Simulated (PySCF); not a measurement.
NICS in rings of unrelated molecules.

NICS = −σ at a ghost point: NICS(0) at the centroid of the ring atoms, NICS(1) 1 Å to either side along the normal of their mean plane, zz for the tensor component along that normal. Level: GIAO PBE0/pcSseg-1 (PySCF, non-relativistic, gas phase) on the GFN2-xTB geometries, one conformer each. Atom numbers follow the mapped SMILES.

Task: Order these rings by mean NICS(1)zz, lowest (most negative) first (ppm).
A. ring C2–C4–C5 in `[CH3:1][C@@:2]1([Cl:3])[CH2:4][C@H:5]1[CH2:6][Cl:7]`
B. ring C3–C4–C5–C6–C8 in `[CH3:1][O:2][C@@H:3]1[CH:4]=[CH:5][C@H:6]2[CH2:7][C@@H:8]12`
C. ring C3–C4–C5–C6–C7–C8 in `[CH3:1][O:2][C@@H:3]1[CH2:4][CH2:5][CH:6]=[CH:7][C:8]1=[O:9]`
D. ring C3–C4–C5–C6–C7–C8 in `[CH3:1][O:2][c:3]1[cH:4][cH:5][cH:6][cH:7][c:8]1[C:9](=[O:10])[Cl:11]`
E. ring C2–C3–N4–N5–N10 in `[CH3:1][c:2]1[cH:3][n:4][n:5]([C:6]([CH3:7])([CH3:8])[CH3:9])[n:10]1`

Result: E (-31.8), D (-24.6), A (-19.3), B (-4.2), C (1.6).

```
                    SMILES                                                    ring  NICS(0)  NICS(1)  NICS(1)zz  HOMA  rms pucker (Å)  ring atoms with four or more neighbours
        Cc1cnn(C(C)(C)C)n1     5-membered ring with 3 N; formal bonds all aromatic    -12.6    -13.1      -31.8  0.99            0.00                                        0
         COc1ccccc1C(=O)Cl        6-membered carbocycle; formal bonds all aromatic     -8.9    -10.6      -24.6  0.95            0.00                                        0
     C[C@@]1(Cl)C[C@H]1CCl          3-membered carbocycle; formal bonds all single    -41.2     -8.1      -19.3     –            0.00                                        3
CO[C@@H]1C=C[C@H]2C[C@H]21  5-membered carbocycle; formal bonds 1 double, 4 single     -6.4     -5.2       -4.2     –            0.01                                        3
        CO[C@@H]1CCC=CC1=O  6-membered carbocycle; formal bonds 1 double, 5 single      2.8     -1.4        1.6     –            0.20                                        3
```

NICS(0) gives another order. The isotropic NICS(1) gives the same order. HOMA uses Krygowski's 1993 parameters; it is left out where a ring has a four-coordinate atom, a triple bond, no multiple bond or a kind of bond without parameters. NICS(1) and NICS(1)zz are means over the two faces.

Timing: 5 timed runs behind this (PBE0/pcSseg-1 NMR shielding; inputs of 15 to 23 atoms) took 25 to 64 s of wall time each (median 44 s), on one thread of various Arm Neoverse processors (where recorded). Some machines were shared with other jobs.
